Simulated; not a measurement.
trans-[V(NCS)2(ox)2]2- (VC6S2N2O8²⁻). The state is a doublet with charge -2. Geometry PBE-D4/def2-SVP; atoms count from 1.

```
atom    x (Å)    y (Å)    z (Å)
  C1   0.2169   2.4327  -2.0667
  C2  -0.2152  -2.4285   2.0721
  C3  -1.3243  -1.5508  -1.9505
  C4  -2.4547  -0.7776  -1.1550
  C5   1.3238   1.5487   1.9481
  C6   2.4538   0.7757   1.1519
  N7   0.1279   1.5210  -1.2978
  N8  -0.1291  -1.5219   1.2969
  O9  -0.1388  -1.2447  -1.4737
 O10  -1.5746  -2.3135  -2.8715
 O11  -3.6418  -0.9002  -1.4161
 O12  -1.9209  -0.0257  -0.2186
 O13   0.1380   1.2430   1.4715
 O14   1.5744   2.3120   2.8686
 O15   3.6410   0.8976   1.4129
 O16   1.9195   0.0232   0.2161
 S17   0.3354   3.6712  -3.1128
 S18  -0.3304  -3.6611   3.1255
 V19  -0.0008  -0.0009  -0.0010
```

Single mean-field runs in def2-TZVP are fitted with def2-universal-jkfit. A multiply charged anion in the gas phase is held together partly by the finite basis. Another isomer (doublet) lies 0.20 eV lower at PBE0-D4/def2-TZVP; other spin states weren't run for this one.

Q: Estimate the Mulliken populations from the PBE0/def2-TZVP orbitals of the program.

A: 
```csv
atom,charge (e),spin (α − β),d electrons
C1,0.02,0.02,–
C2,0.02,0.02,–
C3,0.29,0.00,–
C4,0.29,0.00,–
C5,0.29,0.00,–
C6,0.29,0.00,–
N7,-0.02,-0.05,–
N8,-0.02,-0.05,–
O9,-0.33,-0.02,–
O10,-0.37,0.00,–
O11,-0.37,0.00,–
O12,-0.33,-0.02,–
O13,-0.33,-0.02,–
O14,-0.37,0.00,–
O15,-0.37,0.00,–
O16,-0.33,-0.02,–
S17,-0.39,0.01,–
S18,-0.39,0.01,–
V19,0.41,1.12,3.16
```
Mulliken values depend strongly on the basis.

Q: Where does the spin sit?

A: Summed by element: C 0.05, N -0.10, O -0.09, S 0.03, V 1.12, of 1 unpaired in all. Largest on single atoms: V19 1.12, N7 -0.05, N8 -0.05.

Q: And the Mayer bond orders between heavy atoms (over 0.3)?

A: N7–V19 0.71 (2.00 Å); N8–V19 0.71 (2.00 Å); O9–V19 0.80 (1.93 Å); O12–V19 0.80 (1.93 Å); O13–V19 0.80 (1.93 Å); O16–V19 0.80 (1.93 Å); C1–N7 2.33 (1.20 Å); C1–S17 1.85 (1.63 Å); C2–N8 2.33 (1.20 Å); C2–S18 1.85 (1.63 Å); C3–C4 0.86 (1.58 Å); C3–O9 1.27 (1.31 Å); C3–O10 2.03 (1.22 Å); C4–O11 2.03 (1.22 Å); C4–O12 1.26 (1.31 Å); C5–C6 0.86 (1.58 Å); C5–O13 1.26 (1.31 Å); C5–O14 2.03 (1.22 Å); C6–O15 2.03 (1.22 Å); C6–O16 1.26 (1.31 Å).
